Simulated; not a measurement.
Results of a calculation; reference values are marked as such.
The plutonium ion Pu49+, configuration [Kr] 4d9. Level of theory: Dirac Kohn-Sham, PBEsol, spin-unpolarised, spherical densities, point nucleus; open shells fill j = l - 1/2 first (a radial shooting solver on a logarithmic mesh with Libxc functionals).

Normalised radial functions P(r) = r R(r) (large component), r in bohr:

```
   r/bohr * 4s1/2, o 5s1/2 (the largest magnitude, 2.2, reaches the edge; | marks zero, & curves that meet)
  0.00189                             |   o *
 0.002442                             |   o  *
 0.003154                             |    o *
 0.004042                             |    o  *
 0.005221                             |    o  *
 0.006744                             |    o *
 0.008711                             |   o *
  0.01116                             | o *
  0.01442                             &
  0.01863                         * o |
  0.02387                     *  o    |
  0.03083                  *   o      |
  0.03983                  *   o      |
  0.05104                      *  o   |
  0.06593                             | &
  0.08517                             |       o    *
   0.1091                             |         o      *
    0.141                             |   o     *
   0.1821                     o*      |
   0.2334      *        o             |
   0.3015  *                   o      |
   0.3894           *                 |          o
    0.499                     *       |                     o
   0.6446                           * |                o
   0.8327                             *     o
    1.067                             *o
    1.378                             &
```

4s1/2: eigenvalue -3601.5 eV, 3 radial nodes at r = 0.0148, 0.0621, 0.166 bohr, <r> = 0.290 bohr, 90 % of the charge inside 0.412 bohr. 5s1/2 (empty): eigenvalue -2002.4 eV, 4 radial nodes at r = 0.0148, 0.0609, 0.155, 0.333 bohr, <r> = 0.508 bohr, 90 % of the charge inside 0.705 bohr.

Timing: the run behind this took 0.15 s of wall time on one thread of Arm Neoverse N1. The host was shared with other jobs, which can slow a run.
